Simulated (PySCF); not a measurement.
Ionisation energy of Np⁵⁰⁺ by level of theory

Np⁵⁰⁺ [Kr] 4d7 (4F) → Np⁵¹⁺ [Kr] 4d6 (5D), as a difference of total energies. Calculation: PySCF 2.14, in an uncontracted even-tempered set (18 s from 6.4 bohr⁻², ratio 2.5; 14 p from 8.3 bohr⁻², ratio 2.5; 9 d from 8.3 bohr⁻², ratio 2.5; 4 f from 39 bohr⁻², ratio 2.7; 3 g from 59 bohr⁻², ratio 2.7); the spin-free X2C one-electron Hamiltonian (Gaussian nucleus). Correlated levels: outer shells: [Ar] 3d10 frozen; virtual orbitals above 40 to 60 times the deepest correlated orbital energy dropped. The calculations carry no spin-orbit coupling.

```
                method  ionisation energy (eV)
                   UHF                  2913.4
    MP2 (outer shells)                  2913.6
SCS-MP2 (outer shells)                  2913.7
   CCSD (outer shells)                  2913.6
CCSD(T) (outer shells)                  2913.6
```

Spin-orbit coupling is strong in these open shells (close to jj coupling). The scalar numbers leave it out and a first-order estimate fails, so it can dominate the gap to the real levels.

Breit and QED terms and the two-electron picture change are absent.

For comparison: 2894 ± 4 eV (theoretical estimate listed by NIST; NIST Atomic Spectra Database, ionization energies).
